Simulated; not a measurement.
Program: an electronic-structure code. Geometries: PBE0-D4/def2-TZVP. ΔE: electronic, gas phase. CBS: MP2 limit from def2 TZ/QZ plus the TZ coupled-cluster correction, frozen cores. One conformer a species, not always the lowest.

`OBB[SiH3]` + `O=CSS` → `O=CSB[SiH3]` + `OBS`  (formal exchange of groups at a B–B bond)

```
      species  CCSD(T)/CBS(def2) energy (Eh)
  `OBB[SiH3]`                     -417.44314
      `O=CSS`                     -909.96201
`O=CSB[SiH3]`                     -827.86611
        `OBS`                     -499.62211
```

Problem. Work out ΔE.

Solution. ΔE = (-827.86611) + (-499.62211) − (-417.44314) − (-909.96201) = -0.08307 Eh = -218.1 kJ/mol.

Largest T1 diagnostic among the species: 0.017.

From PBE to PBE0 (25 % exact exchange), in def2-TZVPP and without D4, ΔE moves by −5.3 kJ/mol. In def2-TZVPP, CCSD(T) changes the Hartree–Fock value by −14.6 kJ/mol (the triples alone add −3.6 kJ/mol) and MP2 changes it by −22.2 kJ/mol.

Wall-clock times of runs on species here: PBE0-D4/def2-TZVP vibrational analysis (3 runs), 20 s to 2.2 min each. They ran on 2 threads of Arm Neoverse V1 or Arm Neoverse V2 (where recorded). Some shared hosts; development build.
